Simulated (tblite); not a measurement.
Record of a relaxation.

CH8Ge2NP.
Numbering: `[PH2:1][Ge@@H:2]1[CH2:3][NH:4][GeH2:5]1` (hydrogens: H6, H7 on P1; H8 on Ge2; H9, H10 on C3; H11 on N4; H12, H13 on Ge5)

Computed with GFN2-xTB (tblite), gas phase: L-BFGS steps from a force-field or distance-geometry start until the largest atomic force falls under 0.01 eV/Å. 11 of its 80 geometries are shown.

Step 0: E = -420.7349 eV, largest atomic force 1.358 eV/Å
```
atom  x, y, z in Å  |  force x, y, z in eV/Å
P1      2.575   -0.312   -0.299    0.602   0.626  -0.729
Ge2     0.656   -0.097    0.935    0.818   0.511   0.880
C3     -0.773   -1.268    0.289   -0.723  -1.142  -0.131
N4     -1.734   -0.343   -0.396    0.886  -0.372  -0.696
Ge5    -0.887    1.284   -0.085   -0.201   1.329   0.083
H6      1.864   -0.162   -1.567    0.318   0.058   0.947
H7      2.899    1.104   -0.199   -0.322  -0.958  -0.142
H8      0.781    0.045    2.488    0.113  -0.298  -0.351
H9     -1.278   -1.768    1.141    0.012  -0.041  -0.654
H10    -0.381   -2.023   -0.416   -0.412   0.003   0.396
H11    -1.687   -0.528   -1.419   -0.404  -0.030   0.947
H12    -0.358    1.901   -1.409   -0.521   0.294   0.150
H13    -1.681    2.168    0.917   -0.168   0.019  -0.701
```

Step 8: E = -421.3366 eV, largest atomic force 0.540 eV/Å
```
atom  x, y, z in Å  |  force x, y, z in eV/Å
P1      2.713   -0.348   -0.295   -0.167   0.465  -0.218
Ge2     0.762   -0.125    0.952   -0.091  -0.124   0.389
C3     -0.746   -1.313    0.291   -0.183   0.046  -0.189
N4     -1.541   -0.292   -0.398    0.008  -0.078   0.092
Ge5    -0.824    1.373   -0.064   -0.102   0.220  -0.048
H6      1.889   -0.131   -1.416    0.173  -0.279   0.061
H7      2.888    1.045   -0.245    0.201  -0.230   0.147
H8      0.877   -0.056    2.506    0.131  -0.112  -0.095
H9     -1.352   -1.812    1.053    0.086   0.148   0.216
H10    -0.437   -2.112   -0.384    0.203   0.028  -0.126
H11    -1.828   -0.575   -1.318   -0.231  -0.013  -0.060
H12    -0.566    2.090   -1.400   -0.100   0.098   0.053
H13    -1.839    2.257    0.700    0.071  -0.168  -0.222
```

Step 16: E = -421.4297 eV, largest atomic force 0.226 eV/Å
```
atom  x, y, z in Å  |  force x, y, z in eV/Å
P1      2.724   -0.340   -0.262   -0.120   0.135   0.010
Ge2     0.751   -0.120    0.975    0.126  -0.080   0.135
C3     -0.750   -1.302    0.267    0.104   0.090   0.014
N4     -1.512   -0.275   -0.426    0.014  -0.068  -0.022
Ge5    -0.829    1.392   -0.091   -0.172   0.041  -0.021
H6      1.934   -0.202   -1.414    0.167  -0.001   0.097
H7      2.963    1.040   -0.204   -0.016  -0.191  -0.026
H8      0.977   -0.150    2.534   -0.032  -0.007  -0.224
H9     -1.326   -1.776    1.072   -0.003   0.031  -0.088
H10    -0.400   -2.099   -0.399   -0.003   0.043   0.013
H11    -1.982   -0.577   -1.265   -0.079  -0.015   0.119
H12    -0.648    2.181   -1.390    0.101   0.016  -0.133
H13    -1.907    2.229    0.584   -0.086   0.006   0.125
```

Step 24: E = -421.4840 eV, largest atomic force 0.150 eV/Å
```
atom  x, y, z in Å  |  force x, y, z in eV/Å
P1      2.729   -0.373   -0.186   -0.024   0.104  -0.075
Ge2     0.734   -0.057    0.954    0.134  -0.014  -0.038
C3     -0.715   -1.266    0.247    0.012   0.023   0.003
N4     -1.475   -0.260   -0.472   -0.005  -0.063  -0.126
Ge5    -0.904    1.428   -0.119   -0.037  -0.050   0.030
H6      2.053   -0.246   -1.397    0.044  -0.054   0.009
H7      3.016    0.989   -0.180    0.058  -0.060   0.040
H8      1.030   -0.232    2.464   -0.121   0.088   0.012
H9     -1.301   -1.741    1.045   -0.002  -0.048  -0.050
H10    -0.347   -2.064   -0.410   -0.017   0.027   0.016
H11    -2.162   -0.605   -1.124   -0.042   0.053   0.104
H12    -0.639    2.220   -1.430   -0.052  -0.054   0.124
H13    -2.025    2.208    0.591    0.051   0.048  -0.048
```

Step 32: E = -421.5305 eV, largest atomic force 0.130 eV/Å
```
atom  x, y, z in Å  |  force x, y, z in eV/Å
P1      2.775   -0.396   -0.169   -0.058   0.097  -0.032
Ge2     0.748   -0.034    0.903    0.049  -0.035  -0.017
C3     -0.690   -1.259    0.212    0.019  -0.003  -0.056
N4     -1.431   -0.276   -0.562   -0.019   0.031   0.010
Ge5    -0.955    1.417   -0.082    0.004   0.048  -0.064
H6      2.147   -0.289   -1.409    0.061   0.017   0.074
H7      3.104    0.960   -0.154   -0.002  -0.093  -0.021
H8      0.941   -0.182    2.419   -0.016   0.054   0.117
H9     -1.293   -1.739    0.991    0.018   0.001   0.045
H10    -0.303   -2.056   -0.429   -0.003  -0.095  -0.083
H11    -2.305   -0.602   -0.944   -0.069   0.015   0.018
H12    -0.676    2.200   -1.370    0.000   0.015  -0.041
H13    -2.067    2.256    0.576    0.016  -0.052   0.049
```

Step 40: E = -421.5428 eV, largest atomic force 0.090 eV/Å
```
atom  x, y, z in Å  |  force x, y, z in eV/Å
P1      2.788   -0.401   -0.152    0.033   0.029  -0.030
Ge2     0.750   -0.040    0.894    0.008   0.025  -0.037
C3     -0.687   -1.264    0.183    0.033  -0.022   0.013
N4     -1.443   -0.276   -0.574   -0.004  -0.014   0.089
Ge5    -0.943    1.417   -0.097   -0.001  -0.036  -0.016
H6      2.180   -0.283   -1.397    0.001  -0.031   0.028
H7      3.134    0.946   -0.154    0.000  -0.017   0.050
H8      0.895   -0.124    2.432   -0.007  -0.003  -0.032
H9     -1.263   -1.748    0.982   -0.054   0.035  -0.006
H10    -0.323   -2.065   -0.469    0.042  -0.003  -0.034
H11    -2.351   -0.589   -0.881   -0.035   0.020  -0.016
H12    -0.693    2.204   -1.389   -0.031   0.014  -0.018
H13    -2.049    2.222    0.605    0.016   0.003   0.009
```

Step 47: E = -421.5474 eV, largest atomic force 0.062 eV/Å
```
atom  x, y, z in Å  |  force x, y, z in eV/Å
P1      2.813   -0.409   -0.136    0.017   0.024  -0.013
Ge2     0.759   -0.035    0.868   -0.061   0.003  -0.010
C3     -0.684   -1.266    0.171    0.003   0.009   0.006
N4     -1.464   -0.275   -0.560   -0.020  -0.042   0.000
Ge5    -0.942    1.415   -0.115    0.022  -0.012   0.030
H6      2.208   -0.296   -1.383    0.045  -0.007  -0.003
H7      3.159    0.939   -0.127   -0.011  -0.037   0.014
H8      0.868   -0.098    2.406    0.016  -0.005   0.011
H9     -1.257   -1.754    0.970    0.041  -0.010  -0.013
H10    -0.318   -2.057   -0.496   -0.023   0.027   0.012
H11    -2.387   -0.579   -0.829    0.007   0.003  -0.022
H12    -0.727    2.213   -1.406   -0.035  -0.002  -0.027
H13    -2.033    2.202    0.621   -0.001   0.050   0.014
```

Step 55: E = -421.5559 eV, largest atomic force 0.122 eV/Å
```
atom  x, y, z in Å  |  force x, y, z in eV/Å
P1      2.854   -0.437   -0.087    0.024   0.011   0.037
Ge2     0.758   -0.021    0.811   -0.020  -0.016  -0.016
C3     -0.688   -1.262    0.146   -0.009   0.015  -0.031
N4     -1.522   -0.276   -0.532    0.065   0.030   0.099
Ge5    -0.971    1.422   -0.139   -0.037   0.016  -0.012
H6      2.354   -0.329   -1.377   -0.007   0.015  -0.013
H7      3.204    0.907   -0.051    0.028  -0.008  -0.012
H8      0.841   -0.062    2.351    0.015   0.007   0.011
H9     -1.204   -1.792    0.958   -0.002   0.036  -0.069
H10    -0.322   -2.021   -0.558   -0.048  -0.004   0.023
H11    -2.457   -0.578   -0.751   -0.028  -0.046  -0.022
H12    -0.857    2.204   -1.459   -0.010  -0.034   0.032
H13    -1.993    2.247    0.669    0.026  -0.023  -0.027
```

Step 63: E = -421.5588 eV, largest atomic force 0.037 eV/Å
```
atom  x, y, z in Å  |  force x, y, z in eV/Å
P1      2.871   -0.443   -0.064    0.034   0.002   0.014
Ge2     0.758   -0.018    0.786    0.004  -0.008  -0.008
C3     -0.693   -1.259    0.134   -0.015  -0.009   0.005
N4     -1.550   -0.269   -0.497    0.004  -0.010   0.008
Ge5    -0.979    1.424   -0.147   -0.015   0.005  -0.003
H6      2.412   -0.335   -1.369   -0.009   0.013  -0.008
H7      3.233    0.897   -0.022    0.015  -0.007  -0.004
H8      0.835   -0.042    2.327    0.002   0.002   0.000
H9     -1.190   -1.804    0.946    0.001  -0.008   0.011
H10    -0.346   -2.008   -0.589   -0.009   0.004   0.001
H11    -2.477   -0.588   -0.732   -0.008   0.007  -0.012
H12    -0.916    2.186   -1.478    0.009   0.005   0.000
H13    -1.964    2.259    0.687   -0.014   0.003  -0.002
```

Step 71: E = -421.5594 eV, largest atomic force 0.023 eV/Å
```
atom  x, y, z in Å  |  force x, y, z in eV/Å
P1      2.878   -0.443   -0.063    0.007   0.002   0.014
Ge2     0.759   -0.019    0.781    0.004   0.009   0.002
C3     -0.698   -1.261    0.136   -0.001   0.000  -0.002
N4     -1.557   -0.269   -0.489   -0.009  -0.006   0.005
Ge5    -0.984    1.424   -0.147    0.009   0.006   0.006
H6      2.419   -0.330   -1.367   -0.001   0.009  -0.021
H7      3.248    0.896   -0.021   -0.004  -0.012   0.004
H8      0.840   -0.042    2.323   -0.002  -0.001  -0.004
H9     -1.188   -1.806    0.951    0.000   0.001  -0.003
H10    -0.354   -2.007   -0.591   -0.005  -0.007   0.003
H11    -2.480   -0.587   -0.739    0.006  -0.001   0.004
H12    -0.916    2.184   -1.479    0.001   0.004   0.003
H13    -1.972    2.262    0.685   -0.004  -0.004  -0.011
```

Step 79: E = -421.5596 eV, largest atomic force 0.010 eV/Å
```
atom  x, y, z in Å  |  force x, y, z in eV/Å
P1      2.881   -0.447   -0.065   -0.008  -0.005  -0.002
Ge2     0.760   -0.018    0.776    0.004  -0.002  -0.004
C3     -0.699   -1.260    0.136   -0.005  -0.004  -0.001
N4     -1.562   -0.269   -0.482    0.004  -0.003  -0.001
Ge5    -0.987    1.425   -0.146   -0.006   0.004   0.003
H6      2.432   -0.321   -1.374   -0.004   0.006   0.002
H7      3.257    0.889   -0.011    0.002   0.004   0.006
H8      0.841   -0.044    2.318    0.003   0.002  -0.001
H9     -1.185   -1.805    0.955    0.002  -0.002  -0.003
H10    -0.361   -2.009   -0.592    0.001   0.001   0.004
H11    -2.485   -0.589   -0.730   -0.001   0.004   0.002
H12    -0.913    2.188   -1.477    0.002  -0.004  -0.005
H13    -1.984    2.260    0.675    0.006  -0.001  -0.001
```

Question: Summarise the path.

Answer: The energy falls by 0.8247 eV from step 0 to step 79; nine tenths of that is first reached at step 23. It falls at every step. The largest force goes from 1.358 to 0.010 eV/Å. Among the bonds Ge2–Ge5 changes most, from 2.308 to 2.446 Å; the atoms move by 0.455 Å rms after alignment.

Question: Follow the three bonds and two angles with the largest change from start to end.

Answer: 
| step | E above end (eV) | largest force (eV/Å) | Ge2–Ge5 (Å) | P1–H6 (Å) | P1–H7 (Å) | Ge5–N4–H11 (°) | H12–Ge5–H13 (°) |
| --- | --- | --- | --- | --- | --- | --- | --- |
| 0 | 0.8247 | 1.358 | 2.308 | 1.461 | 1.456 | 107.4 | 119.8 |
| 3 | 0.5132 | 0.734 | 2.368 | 1.392 | 1.374 | 111.0 | 120.4 |
| 7 | 0.2545 | 0.513 | 2.392 | 1.401 | 1.397 | 121.3 | 108.7 |
| 10 | 0.1778 | 0.365 | 2.440 | 1.399 | 1.393 | 123.4 | 101.8 |
| 14 | 0.1444 | 0.202 | 2.441 | 1.395 | 1.394 | 125.8 | 100.5 |
| 17 | 0.1214 | 0.288 | 2.435 | 1.403 | 1.400 | 127.1 | 100.5 |
| 21 | 0.0915 | 0.314 | 2.469 | 1.386 | 1.384 | 129.4 | 103.0 |
| 24 | 0.0756 | 0.150 | 2.457 | 1.392 | 1.392 | 131.2 | 104.7 |
| 27 | 0.0593 | 0.476 | 2.449 | 1.383 | 1.381 | 131.6 | 104.0 |
| 31 | 0.0311 | 0.171 | 2.445 | 1.393 | 1.394 | 129.1 | 102.2 |
| 34 | 0.0235 | 0.107 | 2.444 | 1.392 | 1.389 | 127.7 | 102.7 |
| 38 | 0.0191 | 0.129 | 2.451 | 1.389 | 1.390 | 127.8 | 103.4 |
| 41 | 0.0161 | 0.096 | 2.439 | 1.392 | 1.390 | 127.5 | 103.4 |
| 45 | 0.0131 | 0.060 | 2.437 | 1.389 | 1.390 | 127.2 | 103.7 |
| 48 | 0.0116 | 0.067 | 2.444 | 1.392 | 1.392 | 127.4 | 103.7 |
| 52 | 0.0078 | 0.106 | 2.441 | 1.388 | 1.387 | 127.2 | 103.4 |
| 55 | 0.0038 | 0.122 | 2.444 | 1.388 | 1.389 | 127.2 | 103.1 |
| 58 | 0.0020 | 0.059 | 2.449 | 1.391 | 1.389 | 127.9 | 102.8 |
| 62 | 0.0010 | 0.036 | 2.443 | 1.388 | 1.388 | 128.8 | 103.1 |
| 65 | 0.0006 | 0.033 | 2.443 | 1.389 | 1.389 | 129.0 | 103.1 |
| 69 | 0.0003 | 0.013 | 2.446 | 1.388 | 1.389 | 129.1 | 103.1 |
| 72 | 0.0002 | 0.023 | 2.445 | 1.388 | 1.390 | 128.9 | 103.2 |
| 76 | 0.0001 | 0.018 | 2.445 | 1.389 | 1.388 | 128.9 | 103.0 |
| 79 | 0.0000 | 0.010 | 2.446 | 1.389 | 1.388 | 129.1 | 102.9 |

The cost below is that of the whole relaxation. Time: 2.4 s wall, 1.6 s CPU. Hardware: AMD EPYC, one thread, shared host with 64 logical CPUs at a one-minute load of 6.9.
